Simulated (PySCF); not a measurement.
Identify the unknown among the candidates.

- Triplet: lowest triplet excitation (Tamm–Dancoff): 4.32 eV [TDA CAM-B3LYP/def2-SVPD]
- Polarisability: 77.4 au [CAM-B3LYP/def2-SVPD]
- Rotational structure: rotational constants A, B, C: 4.502, 1.531, 1.210 GHz [GFN2-xTB]
- Dipole: 1.21 D [CAM-B3LYP/def2-SVPD]
- UV, first state: lowest singlet excitation: 6.19 eV (200 nm, f = 0.029) [TDDFT CAM-B3LYP/def2-SVPD]
- UV, strongest line: among the 8 lowest singlet transitions: S2 at 6.63 eV (187 nm, f = 0.136) [TDDFT CAM-B3LYP/def2-SVPD]

Gas-phase values; electronic properties from PySCF, density fitting. Levels stand in brackets. The structure is a single GFN2-xTB conformer in the gas phase; no vibrational or solvent corrections.

**Question.** Which candidate is it?
A. `CO[C@@H]1CCC=CO1`
B. `O=C1CCC(O)CC1`
C. `C[C@@H]1CCCOC1=O`

**Answer.** A. It is `CO[C@@H]1CCC=CO1`. Numbering: `[CH3:1][O:2][C@@H:3]1[CH2:4][CH2:5][CH:6]=[CH:7][O:8]1`. Its formula, C6H10O2, gives 2 degrees of unsaturation: 1 ring and 1 π bond in the structure found. The optimised geometry has point group C1 and is an asymmetric top.

The others, at the same levels:
- `O=C1CCC(O)CC1` fails: its computed lowest singlet excitation is 4.37 eV (284 nm, f = 0.000) (against 6.19 eV), lowest triplet excitation (Tamm–Dancoff) is 3.81 eV (against 4.32 eV) and static isotropic polarisability is 74.3 au (against 77.4 au).
- `C[C@@H]1CCCOC1=O` fails: its computed lowest singlet excitation is 5.60 eV (221 nm, f = 0.000) (against 6.19 eV), lowest triplet excitation (Tamm–Dancoff) is 5.10 eV (against 4.32 eV) and strongest line among the 8 lowest singlet transitions is S2 at 7.61 eV (163 nm, f = 0.068) (against S2 at 6.63 eV).

Run times: 3 timed runs behind this (TDDFT CAM-B3LYP/def2-SVPD; inputs of 18 atoms) needed 86 s to 1.7 min of wall time each, on one thread of Intel Xeon Platinum 8259CL (where recorded). Some hosts were shared with other jobs.
